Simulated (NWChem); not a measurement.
```tsv
	SMILES	formula	geometry optimised at
A	C[S][Cd][OH]	CH4CdOS	PBE0/def2-SVP
B	C=C/C=N/C=O	C4H5NO	PBE0/def2-SVP
C	O[Te][GeH3]	GeH4TeO	PBE0/def2-SVP
D	[Cd]([SH])[I]	CdHSI	PBE0/def2-SVP
```

### Question
Rank by dipole moment, lowest first, as NWChem gives it at BP86/def2-SVP; def2 core potentials past Kr. Flexible species stand in one conformer each, which need not be the lowest.

### Answer
D (1.08 D), C (1.55 D), A (1.90 D), B (3.19 D)
